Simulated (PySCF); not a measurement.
**Question.** What does the B3LYP/def2-SV(P) structure of `CCCC[C+]1C=C1` look like in three dimensions? (Charge +1.)

**Answer.** 
```xyz
18
C7H11 angstrom
C     -1.5080    1.1017   -0.3278
C     -1.7235   -0.4023   -0.5090
C     -0.4818   -1.1968   -0.9382
C      0.6850   -1.1601    0.0764
C      1.5129    0.0525    0.0618
C      2.1311    1.0701   -0.6388
C      2.3481    0.9522    0.6948
H     -0.8236    1.3319    0.5132
H     -1.1082    1.5735   -1.2457
H     -2.4595    1.6078   -0.0912
H     -2.1266   -0.8353    0.4256
H     -2.5019   -0.5688   -1.2747
H     -0.7560   -2.2568   -1.0682
H     -0.1175   -0.8515   -1.9241
H      0.3553   -1.3637    1.1101
H      1.4110   -1.9663   -0.1718
H      2.3183    1.6010   -1.5753
H      2.8324    1.3161    1.6045
```

Orientation and origin are arbitrary. Atoms count from 1 in this order. The 3-membered ring C5–C6–C7 has internal angles of 58.8° to 60.6°. C5 (unsaturated ring carbon) has angles 151.0°, 150.0° and 58.8°, sum 359.7°, 0.03 Å off the plane of its three neighbours. C6 (unsaturated ring CH carbon) has angles 150.4°, 149.0° and 60.6°, sum 360.0°, 0.00 Å off the plane of its three neighbours. Of the pairs four or more bonds apart, C5···H8 is among the closest relative to their van der Waals radii: 2.70 Å, 93 % of the sum of Bondi's values.

Bonds between heavy atoms (Å): C1–C2 1.530, C2–C3 1.535, C3–C4 1.547, C4–C5 1.468, C5–C6 1.381, C6–C7 1.356, C5–C7 1.381.

Method: B3LYP/def2-SV(P) geometry optimisation, gas phase in PySCF 2.14.0.

Point group: C1 (no symmetry element, even within 0.4 Å). No B3LYP/def2-SV(P) frequencies stand behind this structure, so it isn't proved a minimum. The structure is a single B3LYP/def2-SV(P) conformer in the gas phase; no vibrational or solvent corrections. Torsions: C1–C2–C3–C4 62°, C2–C3–C4–C5 -79°, C3–C4–C5–C6 -37°.

Timing: the B3LYP/def2-SV(P) geometry optimisation behind this (18 atoms in its input) took 40 s (wall time) on one thread of AMD EPYC 7R43, with a peak memory of 0.57 GiB. The host was shared, so the time is rough.
